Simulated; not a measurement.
One start relaxed at several levels (unnamed code in def2-TZVP; the program runs unrestricted): tetrasilane, multiplicity 3.

```xyz
14

Si     2.0761    -0.8802     0.8615
Si     1.0914     1.1296     0.2690
Si    -0.7213     0.7944    -1.1600
Si    -2.3699    -0.5505    -0.2780
H      3.2926    -0.7573     1.7289
H      1.1751    -1.7167     1.6320
H      2.5312    -1.6271    -0.2672
H      2.1234     1.9978    -0.3207
H      0.6284     1.8759     1.4674
H     -0.2391     0.1489    -2.3979
H     -1.2839     2.0534    -1.6082
H     -2.8236     0.0610     1.0382
H     -3.5937    -0.7093    -1.0535
H     -1.8868    -1.8199     0.0884
```
Charge 0, spin multiplicity 3.

Bonds are judged by distance (1.2 times the sum of covalent radii, 1.32 for bridging hydrogen, 1.5 where pieces are held stiffly; atoms across a flat four-ring of two O, N, S or halogen bridges, and doubly bridged s-block atoms, are not joined).

The multiplicity alone is fixed; the levels may sit in different spatial states.

| level | first stationary point | lowering from it (kcal/mol) | final structure | point group | Si–Si bonds (Å) | Si–H bonds (Å) | lowest mode (cm⁻¹) | rough cost (core-s, shared machine) |
|---|---|---|---|---|---|---|---|---|
| PBE | very flat minimum (lowest mode 18 cm⁻¹; its symmetry is not resolved) | 0.0 | complex of H5Si2 + H5Si2 (closest contact H···H 3.0 Å), [SiH2][SiH3].[SiH2][SiH3] | C1 | 2.336 to 2.340 | 1.495 to 1.503 | 18 | 1000 |
| r2SCAN | very flat minimum (lowest mode 19 cm⁻¹; its symmetry is not resolved) | 0.0 | complex of H5Si2 + H5Si2 (closest contact H···H 3.2 Å), [SiH2][SiH3].[SiH2][SiH3] | C1 | 2.325 to 2.328 | 1.485 to 1.490 | 19 | 2000 |
| B3LYP (VWN5) | no bound minimum reached, the pieces drift apart | 0.0 | separated H5Si2 + H5Si2 (closest contact Si···H 7.1 Å), [SiH2][SiH3].[SiH2][SiH3] | C1 | 2.338 | 1.483 to 1.487 | - | 2000 |
| PBE0 | very flat minimum (lowest mode 13 cm⁻¹; its symmetry is not resolved) | 0.0 | complex of H5Si2 + H5Si2 (closest contact H···H 3.2 Å), [SiH2][SiH3].[SiH2][SiH3] | C1 | 2.327 to 2.330 | 1.486 to 1.491 | 13 | 2000 |

At the end point <S²> = 2.01. Which piece holds the spin is not read from the run. Distances between the pieces and their soft modes are only loosely converged.
PBE: At this level the state lies 70.0 kcal/mol above the end found at multiplicity 1.
r2SCAN: At this level the state lies 68.0 kcal/mol above the end found at multiplicity 1.
B3LYP (VWN5): At this level the state lies 68.4 kcal/mol above the end found at multiplicity 1.
PBE0: At this level the state lies 71.1 kcal/mol above the end found at multiplicity 1.
